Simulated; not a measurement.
The first iterations of a band of FH + H6N2Si (11 atoms, charge 0, multiplicity 1).

The calculation used RKS PBE-D4/6-31G* in the program.

```
movable images  : 7
climbing image  : yes
spring          : 5.0 eV/Å²
optimiser       : quadratic models (default)
start path      : through a guess of the saddle point
force threshold : 0.03 eV/Å
iteration limit : 60
end points      : relaxed
```

Initial state:

```xyz
11
Properties=species:S:1:pos:R:3
Si 0.209 -0.099 -0.314
H -0.176 -0.431 1.131
N 1.882 0.171 -0.651
H 2.493 -0.618 -0.860
H 2.383 0.927 -0.184
N -0.666 1.366 -0.566
H -1.512 1.498 -0.006
H -0.741 1.781 -1.494
H -0.118 -1.340 -1.104
F -2.476 0.681 1.628
H -1.657 0.193 1.690
```

Final state:

```xyz
11
Properties=species:S:1:pos:R:3
Si -0.181 0.044 -0.796
H -0.731 -0.196 3.648
N 1.524 0.152 -0.606
H 2.095 -0.690 -0.667
H 1.920 0.830 0.045
N -0.726 1.654 -1.096
H -1.716 1.880 -1.002
H -0.292 2.185 -1.849
H -0.394 -1.037 -1.813
F -1.056 -0.432 0.502
H -0.819 -0.260 2.904
```

| iteration | highest image above the first end (eV) | largest band force component (eV/Å) |
| --- | --- | --- |
| 1 | 3.102 | 10.004 |
| 2 | 1.489 | 1.713 |
| 3 | 0.801 | 0.968 |
| 4 | 0.807 | 1.379 |
| 5 | 0.815 | 0.617 |
| 6 | 0.880 | 0.680 |
| 7 | 0.840 | 0.575 |
| 8 | 0.817 | 0.202 |
| 9 | 0.810 | 1.705 |

Q: Does the band converge within its limit, and where does its top end?

A: The forces met the threshold. It ended after 29 iterations with the highest image 0.791 eV above the first end. Neighbouring images differ by up to 1.2 eV, so the band resolves the path poorly. A vibrational analysis at the climbing image gives one clearly imaginary mode, 784i cm⁻¹: a first-order saddle point. The orbitals stay closed-shell, which can raise the energy where a bond breaks towards radicals; this wasn't checked here.

Time of the run: 8.6 min on 1 thread of Arm Neoverse V1, on a shared host, peak memory 0.13 GiB.
